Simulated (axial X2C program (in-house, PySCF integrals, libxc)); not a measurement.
# RfO: from Re and ωe to a spectrum

A bond curve at the PBE0 level, non-relativistic, was computed with an axial X2C code built on PySCF integrals (basis Rf dyall-v2z [11s10p9d7f], O dyall-v2z [5s5p1d] (cores contracted in-house)) for the state M_S = 1, Λ = 2 (beyond evenly filled blocks: σα, δ+α). Its fit gives Re = 1.8120 Å, ωe = 901.6 cm⁻¹, ωexe = 2.81 cm⁻¹ and αe = 1.449e-03 cm⁻¹; the masses are 267.0000 and 15.9949 u. The Hamiltonian is X2C with the speed of light multiplied by 100, the non-relativistic limit, so these are model numbers and not those of the real molecule.

Question: Find the reduced mass, Be and the force constant.

Answer: From the PBE0 values: μ = 15.0909 u. Be = 16.8576/(μ Re²) = 0.3402 cm⁻¹. k = 5.8918×10⁻⁷ μ ωe² = 7.23 mdyn/Å.

Question: Estimate the centrifugal constant by the Kratzer relation.

Answer: D = 4Be³/ωe² = 1.94e-07 cm⁻¹.

Question: The dipole moment p changes by 8.63 D/Å at Re. What harmonic infrared intensity follows?

Answer: I = 42.256 × (dp/dR)²/μ = 210 km/mol.

Question: Where do the fundamental and the first overtone lie?

Answer: ν(1←0) = ωe − 2ωexe = 896.0 cm⁻¹; ν(2←0) = 2ωe − 6ωexe = 1786.3 cm⁻¹.

Question: A Morse curve ties αe to the other constants (Pekeris). How well does that hold?

Answer: αe(Morse) = 6Be²/ωe × (√(ωexe/Be) − 1) = 1.443e-03 cm⁻¹; the PBE0 curve gives 1.449e-03 cm⁻¹, a ratio of 1.00.

The state is a single determinant with fixed occupations, the lowest that a limited PBE0 search found. Other states lie close and PBE0, whose exact exchange favours high spin, may order them wrongly; the determinant shown need not be the ground state. The nearest other spin-free determinant of the search, M_S = 1, Λ = 0, lies 0.20 eV up at the distance of the search. Without a current term, density functionals place determinants with orbital angular momentum somewhat too high.

Timing: the calculation behind this (2 atoms in its input) took 8.4 s (wall time) on one thread of Arm Neoverse N1. The host was shared with other jobs, which can slow a run.
